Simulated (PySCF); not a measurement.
# Hg(NC)2 relaxed at several levels

Computed with PySCF 2.14.0, def2-SVP on the ligands, density fitting, scalar-relativistic core potentials, no spin-orbit coupling, vacuum. Each row is relaxed at its own level from the same template. Distances are means of the shortest metal–ligand contacts, charges and spins Mulliken's; removal energies are rigid, with the ligand's formal charge and no counterpoise, so too large; for an anion taken off a cation in vacuum most of it is the attraction of opposite charges, and multiply charged cations can part far more cheaply with an electron moved from ligand to metal. Ligands: NC cyanide bound by N.

| level | basis on the metal | point group | M–NC (Å) | charge on M (e) | HOMO–LUMO gap (eV) | removal of one NC (eV) | strongest infrared band, degenerate modes summed (cm⁻¹) | unstable modes (below −25 cm⁻¹) |
| --- | --- | --- | --- | --- | --- | --- | --- | --- |
| BP86 | def2-SVP with ECP60 | D∞h | 1.974 | 0.66 | 4.51 | 9.65 | 2093 | 0 |

Q: What does the calculation give for B3LYP, def2-SVP with ECP60?

A: point group: D∞h, M–NC (Å): 1.971, charge on M (e): 0.73, HOMO–LUMO gap (eV): 6.49, removal of one NC (eV): 9.80, strongest infrared band, degenerate modes summed (cm⁻¹): 2179, unstable modes (below −25 cm⁻¹): 0.
```xyz
5

Hg    0.0000    0.0000    0.0000
N     0.0000    0.0000    1.9709
C     0.0000    0.0000    3.1519
N     0.0000    0.0000   -1.9709
C     0.0000    0.0000   -3.1519
```

One start shape was tried for each, so a minimum needn't be the lowest isomer.

Run times: 8 timed runs behind this (inputs of 5 atoms) took 0.4 to 22 s of wall time each (median 5.9 s), on 2 threads of Arm Neoverse V1 or Arm Neoverse V2. The hosts were shared with other jobs.
